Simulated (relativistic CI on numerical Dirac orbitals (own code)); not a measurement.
# Radial parameters of Th34+

Computed by Dirac-Coulomb-Breit CI, KLI orbitals optimised for each configuration, model QED (radiative potential, 1s self-energy scaled to tabulated hydrogen-like ionisation energies), unscaled Slater integrals (own radial code, finite nucleus).

Slater integrals F^k, G^k are unscaled and averaged over j, outside the closed core [Ar] 3d10; ζ comes from projecting the Hamiltonian with its Breit term on Σ l·s of the shell.

- 4s2 4p6 4d10 4f10: F^2(4f,4f) = 309900, F^4(4f,4f) = 201760, F^6(4f,4f) = 147460, ζ(4f) = 24577 cm⁻¹; <r>(4f) = 0.3374, <r^2>(4f) = 0.1307 (bohr units).
- 4s2 4p6 4d10 4f9 5s: F^2(4f,4f) = 312450, F^4(4f,4f) = 203520, F^6(4f,4f) = 148780, ζ(4f) = 25028, G^3(4f,5s) = 43353 cm⁻¹; <r>(4f) = 0.3351, <r^2>(4f) = 0.1289, <r>(5s) = 0.6037, <r^2>(5s) = 0.4064 (bohr units).
- 4s2 4p6 4d9 4f11: ζ(4d) = 132440, F^2(4f,4f) = 309460, F^4(4f,4f) = 201450, F^6(4f,4f) = 147220, F^2(4d,4f) = 283810, F^4(4d,4f) = 184500, G^1(4d,4f) = 301170, G^3(4d,4f) = 204050, G^5(4d,4f) = 148810, ζ(4f) = 24403 cm⁻¹; <r>(4d) = 0.3525, <r^2>(4d) = 0.1424, <r>(4f) = 0.3378, <r^2>(4f) = 0.1311 (bohr units).

Averages of the first 10 configurations, taken without configuration mixing, which lowers the lowest level and can move excited configurations by several eV; other configurations of the list can lie among them:

```tsv
Configuration	Parity	States	Average energy above the lowest level (eV)
4s2 4p6 4d10 4f10	even	1001	30.9
4s2 4p6 4d10 4f9 5s	odd	4004	239.3
4s2 4p6 4d9 4f11	odd	3640	377.5
4s2 4p6 4d10 4f8 5s2	even	3003	460.7
4s2 4p6 4d8 4f12	even	4095	727.0
4s2 4p5 4d10 4f11	even	2184	728.4
4s 4p6 4d10 4f11	odd	728	1030.9
4s2 4p4 4d10 4f12	even	1365	1426.5
4s2 4p6 4d10 4f9 6s	odd	4004	700.0
4p6 4d10 4f12	even	91	2034.1
```

Cost: the calculation behind this needed 1.2 s of wall time on one thread (processor not recorded).
